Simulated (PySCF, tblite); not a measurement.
Isomers of C5H11NO3Si, one GFN2-xTB conformer each. Single-point energies are computed at PBE0/pcSseg-1 (PySCF, gas phase, no added dispersion term), electronic only.

```json
{"SMILES": "CC(=O)N[SiH]1OCCCO1", "GFN2-xTB relative energy (kcal/mol)": "0.0"}
{"SMILES": "COC[C@@H]1C[Si@@H](C(N)=O)O1", "GFN2-xTB relative energy (kcal/mol)": "90.1"}
```

Conformers: `[CH3:1][C:2](=[O:3])[NH:4][SiH:5]1[O:6][CH2:7][CH2:8][CH2:9][O:10]1` with C1–C2–N4–Si5 -178°, C2–N4–Si5–O6 163°, N4–Si5–O6–C7 150°, Si5–O6–C7–C8 -50°, O6–C7–C8–C9 62°, C7–C8–C9–O10 -59°; `[CH3:1][O:2][CH2:3][C@@H:4]1[CH2:5][Si@@H:6]([C:7]([NH2:8])=[O:9])[O:10]1` with C1–O2–C3–C4 179°, O2–C3–C4–C5 -68°, C5–Si6–C7–N8 71°, Si6–C7–N8–H 8° and 177°, C3–C4–C5–Si6 -107°, C4–C5–Si6–C7 -116°, C5–Si6–O10–C4 9°, C3–C4–O10–Si6 109°.

**Question.** What does PBE0/pcSseg-1 give for the same structures?

**Answer.** 
| SMILES | PBE0/pcSseg-1 E (Eh) | PBE0/pcSseg-1 (kcal/mol) | GFN2-xTB (kcal/mol) | point group |
| --- | --- | --- | --- | --- |
| CC(=O)N[SiH]1OCCCO1 | -766.47384 | 0.0 | 0.0 | C1 |
| COC[C@@H]1C[Si@@H](C(N)=O)O1 | -766.36517 | 68.2 | 90.1 | C1 |

Both levels put the same isomer lowest. As drawn, the higher has a four-membered ring and an Si–C bond, which the lower lacks.

**Question.** Which frontier levels, dipoles and rotational constants go with these structures?

**Answer.** 
| SMILES | HOMO (eV, PBE0/pcSseg-1) | LUMO (eV) | dipole (D) | A, B, C (MHz) |
| --- | --- | --- | --- | --- |
| CC(=O)N[SiH]1OCCCO1 | -7.39 | 0.51 | 3.94 | 2838, 656.8, 595.6 |
| COC[C@@H]1C[Si@@H](C(N)=O)O1 | -7.01 | -0.77 | 3.13 | 4035, 460.5, 445.8 |

**Question.** What happens when harmonic zero-point energies from GFN2-xTB frequencies are added?

**Answer.** 
```tsv
SMILES	ZPE (kcal/mol)	electronic (kcal/mol)	with ZPE (kcal/mol)
CC(=O)N[SiH]1OCCCO1	102.9	0.0	0.0
COC[C@@H]1C[Si@@H](C(N)=O)O1	100.9	68.2	66.2
```

The zero-point energies span 2.0 kcal/mol. The order is unchanged.

Wall time of the runs with 21 atoms in the input: PBE0/pcSseg-1 NMR shielding in PySCF (2 runs), 1.9 to 3 min each. They ran on one thread of Arm Neoverse N1 or Intel Xeon at 2.5 GHz. The times give a sense of scale. The hosts were shared, so the times are rough.
